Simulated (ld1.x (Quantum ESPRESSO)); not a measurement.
## Pseudopotential generation for bismuth (Bi): RRKJ, LDA (PZ), scalar-relativistic.

bismuth (Bi), norm-conserving RRKJ (Kleinman–Bylander form), made with ld1.x (Quantum ESPRESSO) 7.5 (LDA (PZ), scalar-relativistic). Core [Kr] 4d10 4f14 5s2, reference 5p6 5d10 6s2 6p1 (charge +2). Waves: 5p (bound): rc 1.15 bohr; 5d (bound): rc 1.75 bohr; 6s (bound): rc 1.65 bohr. Local part: the s channel. Core correction: a·sin(br)/r model core inside 0.85 bohr. rho0 = 0.01.

Occupied shells without a wave of their own: 6p. They enter only through the test configuration that unscreens the potential, and ld1.x also counts them in the model core charge.

What the tests gave:

```json
{
  "Cutoffs needed": "120 Ry and 200 Ry (the cutoffs (Ry, on a coarse ladder) from which the occupation-weighted sum of valence levels, in a spherical-Bessel basis at the reference potential, stays within 10 and 1 mRy of its value at 400 Ry)",
  "Ghost test": "no extra level below or beside the all-electron valence levels (p, d, s, f tested) (spherical-Bessel basis up to 400 Ry, 20 bohr box)",
  "Largest excitation error": "-5254 meV (all-electron minus pseudo) for 5p6 5d10 6s1 6p4, out of 7 test configurations"
}
```

The potential misses its own reference levels by up to 2.2 eV, so it is not fit for use. ld1.x takes every shell without a wave as core, so the model core holds the 6p electrons as well and exchange and correlation see them twice. This cancels in the reference configuration, but the file is broken for other ones, and its errors say nothing about a proper core correction.

Generation and tests took about 2.2 s on one core of a shared server CPU.
